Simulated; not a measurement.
`ClC[SiH2][SnH3]` + `C=S` → `S=C[SiH2][SnH3]` + `CCl`  (formal exchange of groups at the Si–C bond)

Gas-phase electronic energies from the program, PBE0-D4/def2-TZVP geometries. CCSD(T)/CBS adds triple-zeta CCSD(T) − MP2 to the extrapolated MP2 energy (def2 sets, frozen cores). This one scheme is used for every species. Functionals use def2-TZVPP. B3LYP here is the variant with VWN-RPA as its local correlation; programs differ in this. Elements past krypton have def2 core potentials. For Sn outer-core shells are correlated without core-valence functions, which leaves a few kJ/mol of doubt a bond. Each species was taken in one conformer, which may not be the lowest.

`ClC[SiH2][SnH3]`:

```xyz
11

Cl   -0.163   -2.102   -1.345
C     0.739   -0.571   -1.529
Si   -0.154    0.804   -0.586
Sn   -0.499    0.085    1.849
H     0.806   -0.358   -2.596
H     1.746   -0.737   -1.145
H     0.678    2.038   -0.670
H    -1.457    1.065   -1.251
H    -1.830   -0.966    2.016
H     0.903   -0.710    2.417
H    -0.769    1.451    2.840
```

`C=S`:

Z-matrix (Å, degrees):
```
C
S 1 1.599
H 1 1.090 2 122.2
H 1 1.090 2 122.2 3 -180.0
```

`S=C[SiH2][SnH3]`:

Cartesian coordinates in Å:
```
S -1.119 -2.814 0.487
C -1.395 -1.225 0.460
Si -0.155 0.056 1.038
Sn 1.064 0.909 -1.060
H -2.338 -0.861 0.037
H 0.798 -0.564 1.989
H -0.870 1.194 1.679
H -0.067 1.529 -2.179
H 1.916 -0.372 -1.796
H 2.165 2.150 -0.656
```

`CCl`:

Z-matrix (Å, degrees):
```
C
Cl 1 1.773
H 1 1.088 2 108.6
H 1 1.087 2 108.7 3 -120.0
H 1 1.088 2 108.7 3 120.0
```

Is it downhill or uphill in electronic energy at CCSD(T)/CBS, and by how much? (An estimate is asked.)

The calculation gave: Downhill: ΔE = -9.5 kJ/mol.

What do these levels give: PBE-D4, r2SCAN-D4, B3LYP-D4, B2PLYP, PBE, HF/def2-TZVPP? (Best estimate.)

Computed: PBE-D4 -15.9, r2SCAN-D4 -15.5, B3LYP-D4 -13.9, B2PLYP -13.7, PBE -17.1, HF/def2-TZVPP -11.0 kJ/mol.

Largest T1 diagnostic among the species: 0.016.

Wall times of runs on species here (4 to 11 atoms): PBE-D4/def2-TZVPP single point (4 runs), 0.7 to 3 s each; PBE0-D4/def2-TZVPP single point (4 runs), 0.6 to 3.9 s each; B3LYP-D4/def2-TZVPP single point (4 runs), 0.85 to 6.5 s each; PBE0-D4/def2-TZVP relaxation (4 runs), 3.9 to 70 s each; PBE0-D4/def2-TZVP vibrational analysis (3 runs), 12 s to 4.1 min each; CCSD(T)/def2-TZVPP single point (4 runs), 1.8 s to 3.5 min each. They ran on 2 to 4 threads of Arm Neoverse V1 or Arm Neoverse V2 (where recorded). Some hosts were shared, and the program was a development build.
